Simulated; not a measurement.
Reactions of C2H7AlTe, SMILES `C[CH2][AlH][TeH]`.

Computed with an electronic-structure code on PBE0-D4/def2-TZVP structures; ΔE is electronic, products minus reactants. CBS: MP2 limit from def2 TZ/QZ plus the TZ coupled-cluster correction, frozen cores. This one scheme is used for every species. Functionals use def2-TZVPP. Elements past krypton have def2 core potentials. For Te outer-core shells are correlated without core-valence functions, which leaves a few kJ/mol of doubt a bond. Each species was taken in one conformer, which may not be the lowest.

```csv
reaction,HF/CBS(def2) (kJ/mol),ωB97X-V (kJ/mol),r2SCAN-D4 (kJ/mol),B2PLYP (kJ/mol)
`C[CH2][AlH][TeH]` + `O[SiH](O)S` → `O[Si](O)(S)[TeH]` + `C[CH2][AlH2]`,82,68,73,74
`C[CH2][AlH][TeH]` + H₂O → `C[CH2][AlH][OH]` + H₂Te,-24,-17,-13,-20
`C[CH2][AlH][TeH]` + `OC=S` → `OC(=S)[TeH]` + `C[CH2][AlH2]`,181,164,159,160
`C[CH2][AlH][TeH]` + `CSS[SiH3]` → `C[SiH2]SSC` + `[CH3][AlH][TeH]`,-61,-63,-68,-64
`C[CH2][AlH][TeH]` + `C#CF` → `FC#C[TeH]` + `C[CH2][AlH2]`,157,154,164,156
`C[CH2][AlH][TeH]` + `OC1=NCN1` → `CN1CN=C1O` + `[CH3][AlH][TeH]`,-2,2,2,1
`C[CH2][AlH][TeH]` + `CCN[SiH3]` → `[SiH3][NH][AlH][TeH]` + `CCCC`,-150,-141,-142,-144
`C[CH2][AlH][TeH]` + `C#C[SiH2]C[SiH3]` → `[SiH3][CH2][AlH][TeH]` + `C#C[SiH2]CC`,-13,-13,-14,-13
`C[CH2][AlH][TeH]` + SiH₄ → `C[CH2][AlH][SiH3]` + H₂Te,133,122,125,129
`C[CH2][AlH][TeH]` + `BC=O` → `O=CB[TeH]` + `C[CH2][AlH2]`,49,51,55,51
```

(1) Give the CCSD(T)/CBS values in the same order. (An estimate is asked.)

Largest T1 diagnostic: 0.021, for `BC=O`.

Results:

(1) The calculation gave: 74, -6, 164, -63, 163, 5, -147, -14, 131, 52 kJ/mol.

Wall times of runs on species here (3 to 14 atoms): PBE0-D4/def2-TZVPP single point (26 runs), 0.2 to 10 s each on 2 to 4 threads, plus one NVIDIA H100 GPU for one of the runs; PBE0-D4/def2-TZVP vibrational analysis (20 runs), 0.8 s to 5 min each on 2 to 4 threads, plus one NVIDIA H100 GPU for one of the runs. They ran on various AMD EPYC, Arm Neoverse and Intel Xeon processors (where recorded). Some hosts and some GPUs were shared, so the times are rough. The program was a development build.
